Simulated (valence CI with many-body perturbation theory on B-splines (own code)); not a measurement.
E1 line list for Po+

Calculated by valence CI with perturbative core correlation (CI+MBPT): five valence electrons over a frozen Dirac-Fock core [Xe] 4f14 5d10, radial functions for each j: 11 s, 11 p, 10 d, 8 f, 5 g, 2 h, with the one-electron correlation potential Σ1, the two-electron term Σ2, the three-electron term Σ3, Breit, model QED; selected CI, second order for the rest, scaled by the run's own slope (own B-spline code, finite nucleus).

Mean errors against measured p-block spectra of neutral and singly charged atoms are about 60 cm⁻¹ for light ones, 150 cm⁻¹ for heavy ones and 200 to 350 for 6p and 7p shells, the worst levels three or four times that. Among the levels kept, up to 2300 cm⁻¹ of a level comes from second order outside the variational space, and about a tenth of that is noise between levels of different J, which matters for small intervals.

Lines 101 to 150 of 552 in falling wavelength, among levels below 119929 cm⁻¹, chosen from the strongest by gf and those to the six lowest levels. Wavelengths and rates use the calculated energies, so an error of 300 cm⁻¹ moves a line at 14030 Å by 4.2 % and its rate by three times that or more. Electric multipoles are in the length gauge, E1 and E2 with the static RPA response of the core. Weak lines are less certain than strong ones. Lines between different terms over intervals too small for the method are left out, as are lines whose strength nearly cancels. Where a level lies close to another of its J and parity, the split of strength between their lines is uncertain. The highest levels of a list are the least certain.

Levels are named by their leading jj configuration (3d3/2^4 stands for four electrons in 3d with j = 3/2), which in mixed levels can hold well under half, so a name can repeat and another be missing. Letters in brackets count levels of one name in rising energy.

```tsv
λ vac (Å)	Upper	Lower	A (s⁻¹)	S (a.u.)
14030	(6s^2 6p1/2 6p3/2 7p3/2) J=5/2 [b]	(6s^2 6p1/2^2 7d3/2) J=3/2	1.72e+05	1.41e+00
13970	(6s^2 6p1/2 6p3/2 7p3/2) J=5/2 [a]	(6s^2 6p1/2 6p3/2 6d5/2) J=3/2 [a]	1.38e+05	1.11e+00
13840	(6s^2 6p1/2^2 7p3/2) J=3/2	(6s^2 6p1/2^2 6d5/2) J=5/2	7.39e+06	3.86e+01
13770	(6s^2 6p1/2^2 6f5/2) J=5/2	(6s^2 6p1/2 6p3/2 6d5/2) J=5/2 [b]	2.15e+05	1.66e+00
13720	(6s^2 6p1/2^2 8d3/2) J=3/2	(6s^2 6p1/2 6p3/2 7p1/2) J=3/2 [b]	3.53e+05	1.80e+00
13510	(6s^2 6p1/2^2 6f7/2) J=7/2	(6s^2 6p1/2 6p3/2 6d5/2) J=5/2 [b]	3.36e+06	3.27e+01
13090	(6s^2 6p1/2^2 9s) J=1/2	(6s^2 6p1/2^2 8p1/2) J=1/2	1.23e+07	2.71e+01
13050	(6s^2 6p3/2^2 7s) J=3/2 [b]	(6s^2 6p1/2^2 8p3/2) J=3/2	3.83e+05	1.68e+00
13020	(6s^2 6p1/2^2 8d5/2) J=5/2	(6s^2 6p1/2 6p3/2 7p1/2) J=3/2 [b]	4.90e+06	3.20e+01
13010	(6s^2 6p1/2 6p3/2 7p3/2) J=3/2 [a]	(6s^2 6p1/2 6p3/2 6d5/2) J=3/2 [a]	2.34e+05	1.02e+00
12970	(6s 6p1/2^2 6p3/2^2) J=1/2	(6s^2 6p1/2^2 8p3/2) J=3/2	1.91e+06	4.11e+00
12780	(6s^2 6p1/2^2 6f5/2) J=5/2	(6s^2 6p1/2^2 7d5/2) J=5/2	1.36e+06	8.39e+00
12650	(6s^2 6p1/2^2 11s) J=1/2	(6s^2 6p1/2^2 9p1/2) J=1/2	2.06e+06	4.10e+00
12640	(6s^2 6p1/2 6p3/2 7p1/2) J=3/2 [a]	(6s^2 6p1/2 6p3/2 6d3/2) J=3/2 [a]	1.33e+06	5.29e+00
12560	(6s^2 6p1/2^2 6f7/2) J=7/2	(6s^2 6p1/2^2 7d5/2) J=5/2	1.87e+07	1.46e+02
12470	(6s^2 6p1/2 6p3/2 8s) J=3/2 [a]	(6s^2 6p1/2 6p3/2 7p3/2) J=5/2 [b]	2.00e+05	7.66e-01
12400	(6s^2 6p1/2^2 8p3/2) J=3/2	(6s^2 6p1/2^2 8s) J=1/2 [a]	1.00e+07	3.78e+01
12400	(6s^2 6p1/2^2 6f5/2) J=5/2	(6s^2 6p1/2 6p3/2 6d5/2) J=3/2 [b]	6.09e+06	3.43e+01
12320	(6s^2 6p1/2 6p3/2 7p3/2) J=1/2 [a]	(6s^2 6p1/2 6p3/2 6d5/2) J=3/2 [a]	6.50e+06	1.20e+01
12210	(6s^2 6p1/2 6p3/2 7p1/2) J=3/2 [b]	(6s^2 6p1/2^2 8s) J=1/2 [b]	6.54e+05	2.35e+00
11900	(6s^2 6p1/2 6p3/2 7p1/2) J=3/2 [b]	(6s^2 6p1/2 6p3/2 6d3/2) J=3/2 [b]	1.89e+06	6.27e+00
11770	(6s^2 6p3/2^2 6d3/2) J=3/2	(6s^2 6p1/2 6p3/2 7p3/2) J=3/2 [b]	4.36e+05	1.40e+00
11760	(5f5/2 6s^2 6p1/2^2) J=5/2	(6s^2 6p1/2 6p3/2 6d5/2) J=7/2 [a]	3.10e+06	1.49e+01
11730	(6s^2 6p3/2^2 7s) J=3/2 [b]	(6s^2 6p1/2 6p3/2 7p1/2) J=5/2	4.98e+05	1.59e+00
11560	(6s^2 6p1/2 6p3/2 7p1/2) J=3/2 [b]	(6s^2 6p1/2 6p3/2 6d5/2) J=5/2 [a]	1.52e+06	4.62e+00
11530	(6s^2 6p1/2^2 9p3/2) J=3/2	(6s^2 6p1/2 6p3/2 6d5/2) J=5/2 [b]	4.38e+05	1.32e+00
11500	(6s^2 6p1/2^2 8d3/2) J=3/2	(6s^2 6p1/2^2 8p3/2) J=3/2	3.24e+06	9.73e+00
11450	(5f5/2 6s^2 6p1/2^2) J=5/2	(6s^2 6p1/2 6p3/2 6d3/2) J=5/2 [a]	1.08e+06	4.81e+00
11350	(6s^2 6p3/2^2 7s) J=3/2 [b]	(6s^2 6p1/2 6p3/2 7p3/2) J=3/2 [a]	9.19e+05	2.65e+00
11320	(6s^2 6p1/2^2 8p3/2) J=3/2	(6s^2 6p1/2 6p3/2 6d5/2) J=3/2 [a]	5.31e+05	1.52e+00
11290	(6s 6p1/2^2 6p3/2^2) J=1/2	(6s^2 6p1/2 6p3/2 7p3/2) J=3/2 [a]	1.43e+06	2.04e+00
11210	(6s^2 6p1/2^2 7f5/2) J=5/2	(6s^2 6p3/2^2 7s) J=3/2 [a]	2.76e+05	1.15e+00
11020	(6s^2 6p3/2^2 6d3/2) J=5/2	(6s^2 6p1/2 6p3/2 7p3/2) J=5/2 [b]	1.48e+06	5.87e+00
11000	(6s^2 6p1/2^2 8d5/2) J=5/2	(6s^2 6p1/2^2 8p3/2) J=3/2	2.22e+07	8.77e+01
11000	(6s^2 6p1/2^2 10p3/2) J=3/2	(6s^2 6p1/2^2 9s) J=1/2	1.47e+06	3.85e+00
10950	(6s^2 6p1/2 6p3/2 7p3/2) J=7/2	(6s^2 6p1/2 6p3/2 6d5/2) J=9/2	1.11e+07	5.73e+01
10910	(6s^2 6p1/2 6p3/2 7p3/2) J=5/2 [a]	(6s^2 6p1/2 6p3/2 6d5/2) J=7/2 [a]	8.55e+06	3.29e+01
10880	(6s^2 6p3/2^2 7s) J=3/2 [b]	(6s^2 6p1/2^2 8p1/2) J=1/2	3.87e+06	9.83e+00
10840	(6s^2 6p1/2 6p3/2 6d3/2) J=5/2 [a]	(6s^2 6p1/2^2 7p3/2) J=3/2	3.35e+05	1.26e+00
10830	(6s^2 6p1/2^2 9p3/2) J=3/2	(6s^2 6p1/2^2 7d5/2) J=5/2	5.73e+05	1.44e+00
10820	(6s 6p1/2^2 6p3/2^2) J=1/2	(6s^2 6p1/2^2 8p1/2) J=1/2	5.65e+05	7.07e-01
10770	(5f7/2 6s^2 6p1/2^2) J=7/2	(6s^2 6p1/2 6p3/2 6d3/2) J=5/2 [a]	5.12e+05	2.52e+00
10560	(6s^2 6p1/2 6p3/2 7p1/2) J=3/2 [b]	(6s^2 6p1/2^2 8s) J=1/2 [a]	8.12e+06	1.89e+01
10250	(6s^2 6p1/2 6p3/2 7p3/2) J=7/2	(6s^2 6p1/2 6p3/2 6d5/2) J=5/2 [a]	2.94e+05	1.25e+00
10240	(6s^2 6p1/2 6p3/2 7p3/2) J=1/2 [a]	(6s^2 6p1/2 6p3/2 6d3/2) J=1/2	4.27e+06	4.52e+00
10160	(6s^2 6p1/2^2 8d3/2) J=3/2	(6s^2 6p1/2 6p3/2 7p3/2) J=3/2 [a]	9.71e+05	2.01e+00
10140	(6s^2 6p1/2 6p3/2 7p3/2) J=3/2 [b]	(6s^2 6p1/2^2 8s) J=1/2 [b]	2.53e+06	5.20e+00
10080	(6s^2 6p1/2 6p3/2 7p3/2) J=3/2 [a]	(6s^2 6p1/2 6p3/2 6d3/2) J=5/2 [a]	2.00e+06	4.05e+00
10020	(5g7/2 6s^2 6p1/2^2) J=7/2	(6s^2 6p1/2 6p3/2 7p1/2) J=5/2	1.46e+07	5.81e+01
10010	(6s^2 6p1/2 6p3/2 7p1/2) J=3/2 [a]	(6s 6p1/2^2 6p3/2^2) J=5/2	1.12e+06	2.22e+00
```

Timing: the calculation behind this needed 8.1 min of wall time on one thread of Intel Xeon at 2.3 GHz. The host was shared, so the time is rough.
